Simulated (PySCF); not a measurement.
Job file and geometry (Å, from GFN2-xTB) of an NMR shielding run on `C1C2([C@@H](/C=N/C)CC2)CC1`, C₉H₁₅N, GIAO PBE0/pcSseg-1 NMR shielding, non-relativistic, gas phase (PySCF 2.14.0, density-fitted response routines); density fitting, a coarse starting grid and PySCF grid level 2 are the driver's defaults:

```
$ OMP_NUM_THREADS=1 python probes_run.py task.json out

{"job": {"kind": "nmr", "xc": "PBE0", "basis": "pcSseg-1"}, "charge": 0, "multiplicity": 1}
C      3.487509    -1.190422    -0.244289
N      2.444115    -0.476033     0.419107
C      1.560162     0.122261    -0.241332
C      0.455788     0.850864     0.426767
C      0.037927     2.178205    -0.237926
C     -1.377163     1.631351    -0.467526
C     -0.964237     0.288845     0.152263
C     -1.172173    -1.008717    -0.644061
C     -2.195540    -1.477288     0.399907
C     -1.796896    -0.298695     1.300133
H      4.443828    -0.771380     0.071175
H      3.455138    -2.229187     0.088227
H      3.417343    -1.154022    -1.341227
H      1.543653     0.130599    -1.344351
H      0.674725     0.930326     1.492074
H      0.584416     2.396492    -1.153793
H      0.096131     3.042787     0.418995
H     -2.154694     2.151852     0.089504
H     -1.677668     1.570839    -1.512579
H     -1.549917    -0.879222    -1.657079
H     -0.280158    -1.631881    -0.673506
H     -2.019066    -2.466404     0.816538
H     -3.223926    -1.420121     0.049555
H     -2.613704     0.329885     1.652018
H     -1.186526    -0.596789     2.150541
```

Task: What does the program print?

Result: 
```
coarse grid: 20136 points
cycle   1  E = -405.9977598696  dE =  1.412e+00  |g| = 4.716e-01  |ddm| = 4.526e+00
cycle   2  E = -405.9745389517  dE =  2.322e-02  |g| = 5.881e-01  |ddm| = 1.107e+00
cycle   3  E = -406.0571298426  dE = -8.259e-02  |g| = 1.169e-01  |ddm| = 6.219e-01
cycle   4  E = -406.0595135763  dE = -2.384e-03  |g| = 5.065e-02  |ddm| = 1.167e-01
cycle   5  E = -406.0600648548  dE = -5.513e-04  |g| = 1.104e-02  |ddm| = 5.423e-02
cycle   6  E = -406.0600904767  dE = -2.562e-05  |g| = 3.937e-03  |ddm| = 1.457e-02
cycle   7  E = -406.0600940629  dE = -3.586e-06  |g| = 3.988e-04  |ddm| = 3.809e-03
final grid: 192448 points
cycle   8  E = -406.1238736242  dE = -6.886e-05  |g| = 1.069e-02  |ddm| = 4.818e-02
cycle   9  E = -406.1238625767  dE =  1.105e-05  |g| = 1.270e-02  |ddm| = 2.380e-02
cycle  10  E = -406.1239036129  dE = -4.104e-05  |g| = 1.244e-03  |ddm| = 1.318e-02
cycle  11  E = -406.1239039339  dE = -3.210e-07  |g| = 3.654e-04  |ddm| = 1.208e-03
cycle  12  E = -406.1239039552  dE = -2.139e-08  |g| = 1.835e-04  |ddm| = 4.119e-04
cycle  13  E = -406.1239039628  dE = -7.559e-09  |g| = 3.514e-05  |ddm| = 1.964e-04
cycle  14  E = -406.1239039631  dE = -2.676e-10  |g| = 6.877e-06  |ddm| = 3.289e-05
converged SCF energy = -406.1239039631

GIAO shielding tensors (ppm)
atom      isotropic    diamagn.    paramagn.     s11        s22        s33       span
  0 C      135.806     246.287    -110.480    108.349    120.084    178.985     70.636
  1 N     -106.986     326.845    -433.831   -452.727   -117.431    249.201    701.928
  2 C       14.620     256.466    -241.846    -80.924     34.523     90.262    171.186
  3 C      136.062     245.083    -109.021    117.683    140.220    150.284     32.601
  4 C      169.038     252.828     -83.789    157.677    163.815    185.624     27.947
  5 C      150.258     250.280    -100.022    126.767    145.221    178.787     52.020
  6 C      146.478     248.646    -102.168    132.833    149.599    157.001     24.168
  7 C      155.016     246.073     -91.058    133.105    154.309    177.633     44.529
  8 C      170.711     253.973     -83.262    161.379    166.334    184.418     23.039
  9 C      148.419     248.739    -100.320    127.804    139.202    178.252     50.448
 10 H       27.810      26.756       1.054     24.799     26.311     32.319      7.520
 11 H       27.754      28.530      -0.776     24.920     26.495     31.846      6.926
 12 H       28.664      29.103      -0.438     26.518     27.401     32.074      5.556
 13 H       23.978      34.035     -10.057     21.452     24.104     26.378      4.926
 14 H       29.041      34.019      -4.978     26.437     28.202     32.485      6.047
 15 H       29.952      31.707      -1.756     27.165     27.294     35.396      8.231
 16 H       29.576      30.931      -1.355     26.284     26.652     35.792      9.507
 17 H       29.542      32.080      -2.538     26.561     28.091     33.976      7.415
 18 H       29.540      31.922      -2.383     26.447     28.133     34.038      7.591
 19 H       30.054      31.880      -1.826     26.636     28.546     34.979      8.343
 20 H       29.522      32.370      -2.849     25.915     29.804     32.846      6.931
 21 H       29.934      30.412      -0.479     26.359     26.826     36.616     10.257
 22 H       29.759      30.641      -0.882     26.756     26.870     35.652      8.896
 23 H       29.715      31.997      -2.282     26.543     27.943     34.659      8.115
 24 H       29.491      32.074      -2.583     26.971     28.059     33.442      6.471
```

Size and cost of the density-fitted run: 245 basis functions, 71 s wall time on 1 thread of an Arm Neoverse V1, shared host; peak memory 1.2 GiB.
